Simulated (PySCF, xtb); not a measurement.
C4H5NSi, SMILES N#CC1=CC[SiH2]1. Atoms are numbered in the order given.

```xyz
11

N     -0.1512    -3.0188     0.0000
C     -0.0020    -1.8655     0.0000
C      0.1238    -0.4532     0.0000
C      1.2536     0.3035     0.0000
C      0.8441     1.7660     0.0000
Si    -0.9538     1.0975     0.0000
H      2.2870    -0.0693     0.0000
H      1.1787     2.3226    -0.8915
H      1.1787     2.3226     0.8915
H     -1.7754     1.3432    -1.2175
H     -1.7754     1.3432     1.2175
```
Charge 0, spin multiplicity 1.

The structure is a stationary point at B3LYP-D3(BJ)/def2-SVP. This is a generated structure with no PubChem entry under its InChIKey; it may be hypothetical.

Calculation: IEF-PCM-ωB97X/def2-SVP (PySCF).

The values are the electrostatic part of the solvation free energy, E(continuum) − E(gas) at the gas-phase geometry, in a cavity of scaled van der Waals radii (PySCF's table); cavitation and dispersion terms are not included. In vacuum the orbital gap is 10.87 eV. The dipole moment in vacuum is 4.64 D.

Computed values in water (ε = 78.36), benzene (ε = 2.27), dichloromethane (ε = 8.93):
```tsv
solvent	ε	ΔG(elec) (kcal/mol)	dipole (D)	gap (eV)
water	78.36	-5.6	6.10	10.90
benzene	2.27	-2.6	5.30	10.89
dichloromethane	8.93	-4.8	5.88	10.90
```

For comparison, GFN2-xTB/ALPB(water) (xtb, at the GFN2-xTB geometry, all terms of that model) gives -6.0 kcal/mol.
